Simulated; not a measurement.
The numbers below are computed, except where a source is named.
Kinetic energies: the exact non-interacting value of the Kohn-Sham orbitals and orbital-free approximations, as 100 (|E| - |E exact|)/|E exact|, negative where the magnitude is too small. Species: O+ [He] 2s2 2p3; Mc [Rn] 5f14 6d10 7s2 7p3; Hg73+ [He] 2s2 2p3. Code: a radial shooting solver on a logarithmic mesh with Libxc functionals. Model: non-relativistic Kohn-Sham, r2SCAN, spin-polarised, spherical densities, point nucleus; meta-GGA in the generalised Kohn-Sham scheme. Every spin shell is full or empty, so the densities are truly spherical. Functionals are evaluated on that one density, not self-consistently.

| functional | O+ | Mc | Hg73+ |
|---|---|---|---|
| exact (hartree) | 74.3980 | 43583.2 | 10056.5 |
| Thomas-Fermi | -8.84 | -4.10 | -7.88 |
| von Weizsacker | -21.28 | -68.67 | -33.14 |
| TF + vW | +69.89 | +27.23 | +58.97 |
| TF + vW/9 | -0.09 | -0.62 | -0.46 |
| TF + vW/5 | +6.91 | +2.17 | +5.49 |
| LC94 | +0.22 | +0.04 | -0.04 |
| APBEK | +0.30 | +0.05 | 0.00 |
| Perdew 92 | -0.07 | -0.61 | -0.44 |
| Thakkar | +0.27 | -0.87 | -0.23 |
| Pearson | -2.90 | -0.73 | -2.52 |
| PG1 | +36.78 | +10.80 | +29.93 |
| DePristo-Kress | -0.52 | -0.20 | -0.46 |
| Ernzerhof | +1.32 | -0.45 | +0.78 |

Timing: 3 timed runs behind this needed 0.12 to 0.5 s of wall time each, on one thread (processor not recorded).
